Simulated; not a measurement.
Consider the ligand exchange at the Al–C bond: `[CH3][AlH][N]([SiH3])[SiH3]` + NH₃ → `[NH2][AlH][N]([SiH3])[SiH3]` + CH₄.

Calculated with an electronic-structure code (gas phase, PBE0-D4/def2-TZVP geometries, no zero-point term in ΔE). CBS: MP2 limit from def2 TZ/QZ plus the TZ coupled-cluster correction, frozen cores. This one scheme is used for every species. DFT in def2-TZVPP. Each species was taken in one conformer, which may not be the lowest.

(1) Is it downhill or uphill in electronic energy at CCSD(T)/CBS, and by how much? (An estimate is asked.)

(2) What do these levels give: ωB97M-V, PBE0, MP2/def2-TZVPP, CCSD/def2-TZVPP, HF/CBS(def2), MP2/CBS(def2)? (Estimate.)

Largest T1 diagnostic among the species: 0.012.

Answers

(1) The calculation gave: Downhill: ΔE = -97.8 kJ/mol.

(2) The program gave: ωB97M-V -96.6, PBE0 -93.9, MP2/def2-TZVPP -100.5, CCSD/def2-TZVPP -99.4, HF/CBS(def2) -107.5, MP2/CBS(def2) -100.0 kJ/mol.

In def2-TZVPP, CCSD(T) changes the Hartree–Fock value by +8.7 kJ/mol (the triples alone add +1.1 kJ/mol) and MP2 changes it by +6.6 kJ/mol.

Wall-clock times of runs on species here: PBE0-D4/def2-TZVP relaxation (4 runs), 0.85 to 82 s each. They ran on 2 to 4 threads of AMD EPYC 7R13 or Arm Neoverse V1 (where recorded), plus one NVIDIA H100 GPU for one of the runs. Some shared hosts and GPUs; development build.
